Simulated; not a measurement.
All-electron atom: Bi3+ in [Kr] 4d10 4f14 5s2 5p5.75 5d10 6s2 7s0.25 (fractional occupations, a model configuration).

Method: scalar-relativistic Kohn-Sham, LDA (Slater exchange, Perdew-Wang correlation), spin-polarised, spherical densities, point nucleus; open shells are filled with parallel spins first (spin-orbit coupling, left out, can overturn this in heavy ions); computed with a radial shooting solver on a logarithmic mesh with Libxc functionals.

Energy parts (Ry):
| part | energy |
|---|---|
| total | -43033.1339 |
| kinetic | 48819.2420 |
| electron-nucleus | -107423.9718 |
| Hartree | 16335.8818 |
| exchange-correlation | -764.2859 |

Orbitals (lengths in bohr, moments of r in powers of bohr; r(max) is where P^2 peaks; r(90%) holds 90 % of the orbital's charge):
orbital  occ.  eigenvalue (Ry)      <r^2>  r(90%)   <1/r>    r(max)
1s up       1        -6662.678  0.0003463  0.0290   103.3  0.009660
1s down     1        -6662.674  0.0003463  0.0290   103.3  0.009660
2s up       1        -1199.109   0.005246   0.103   24.27   0.05621
2s down     1        -1199.107   0.005246   0.103   24.27   0.05621
2p up       3        -1026.260   0.004488  0.0989   21.22   0.04692
2p down     3        -1026.257   0.004488  0.0989   21.22   0.04692
3s up       1        -291.1948    0.03373   0.252   8.988    0.1586
3s down     1        -291.1924    0.03373   0.252   8.988    0.1586
3p up       3        -241.8315    0.03505   0.260   8.106    0.1589
3p down     3        -241.8290    0.03505   0.260   8.106    0.1589
3d up       5        -192.2332    0.02903   0.244   7.602    0.1294
3d down     5        -192.2307    0.02903   0.244   7.602    0.1294
4s up       1        -68.57505     0.1606   0.540   3.879    0.3559
4s down     1        -68.57105     0.1606   0.540   3.879    0.3559
4p up       3        -52.40029     0.1844   0.583   3.479    0.3761
4p down     3        -52.39597     0.1843   0.583   3.479    0.3761
4d up       5        -33.92697     0.2061   0.629   3.131    0.3816
4d down     5        -33.92202     0.2061   0.629   3.131    0.3816
5s up       1        -13.91703     0.7691    1.18   1.652    0.7692
5s down     1        -13.89963     0.7692    1.18   1.652    0.7691
4f up       7        -13.56990     0.2319   0.698   2.746    0.3415
4f down     7        -13.56402     0.2318   0.697   2.746    0.3415
5p up       3         -9.33986      1.005    1.36   1.417    0.8582
5p down  2.75         -9.32285      1.005    1.36   1.417    0.8582
5d up       5         -4.23559      1.681    1.81   1.083     1.028
5d down     5         -4.22213      1.684    1.81   1.082     1.028
6s up       1         -3.08965      4.412    2.84  0.6461     1.795
6s down     1         -3.08412      4.404    2.83  0.6464     1.796
7s up    0.25         -1.23747      19.78    5.90  0.3028     4.049
7s down     0         -1.21307      19.88    5.93  0.3026     4.041

The highest occupied level is 7s up at -16.837 eV. The density falls to 0.001 e/bohr^3 at r = 3.64 bohr.

Run time: the calculation behind this took 0.28 s on one thread (processor not recorded).
